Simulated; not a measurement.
A nudged elastic band was laid between two geometries of CH₄FOSi (8 atoms, charge 1, multiplicity 1).

All numbers below come from RKS B3LYP/def2-SVP.

```
movable images  : 5
climbing image  : yes
spring          : 5.0 eV/Å²
optimiser       : quadratic models (default)
start path      : IDPP
force threshold : 0.05 eV/Å
iteration limit : 60
end points      : relaxed
```

Image 0:

```xyz
8
Properties=species:S:1:pos:R:3
O -0.249 1.352 -0.460
Si 0.701 0.172 0.658
C 0.180 -1.436 0.029
F -0.203 -1.650 -1.196
H -1.208 1.534 -0.424
H 0.182 1.924 -1.123
H 0.092 0.467 1.978
H 0.503 -2.363 0.537
```

Image 6:

```xyz
8
Properties=species:S:1:pos:R:3
O -0.252 1.352 -0.457
Si 0.699 0.173 0.661
C 0.184 -1.435 0.026
F -0.193 -1.647 -1.200
H 0.179 1.929 -1.116
H -1.213 1.526 -0.428
H 0.088 0.465 1.981
H 0.508 -2.362 0.534
```

(1) Which bonds break or form, and what moves?

(2) What energy profile does the band end with?

(3) What is the geometry of the highest image?

(4) What are the harmonic wavenumbers there?

The band took 15 iterations and about 2.9 core-minutes.

Answers

(1) No bond is made or broken. The dihedral H6–O1–Si2–C3 goes from -112 to 73°. The two ends are copies of one structure, up to a mirror image or an exchange of like atoms.

(2) The run converged. The highest image is number 3 of 0 to 6, 5.7 kJ/mol above the ends, which have the same energy within 2 meV. A vibrational analysis at the climbing image gives one clearly imaginary mode, 180i cm⁻¹: a first-order saddle point. Limits of this set-up: the dipole of an ion depends on the origin.

| image | path coordinate (Å) | energy (kJ/mol) | dihedral H6–O1–Si2–C3 (°) |
| --- | --- | --- | --- |
| 0 | 0.00 | 0.0 | -112 |
| 1 | 0.52 | 1.3 | -78 |
| 2 | 1.03 | 4.1 | -46 |
| 3 | 1.55 | 5.7 | -28 |
| 4 | 2.19 | 3.7 | -7 |
| 5 | 2.82 | 1.8 | 32 |
| 6 | 3.46 | 0.0 | 73 |

(3) 
```xyz
8
Properties=species:S:1:pos:R:3
O -0.407 1.300 -0.357
Si 0.421 0.166 0.905
C 0.465 -1.346 -0.055
F 0.466 -1.305 -1.369
H -0.933 2.097 -0.160
H -0.328 1.161 -1.321
H -0.561 0.215 2.015
H 0.876 -2.289 0.341
```

(4) 180i, 71, 157, 273, 304, 435, 539, 630, 711, 817, 840, 1237, 1390, 1588, 2267, 3134, 3683, 3774 cm⁻¹.

The run took 2.9 min on 1 thread of Arm Neoverse V1, with other jobs on the host, peak memory 0.25 GiB.
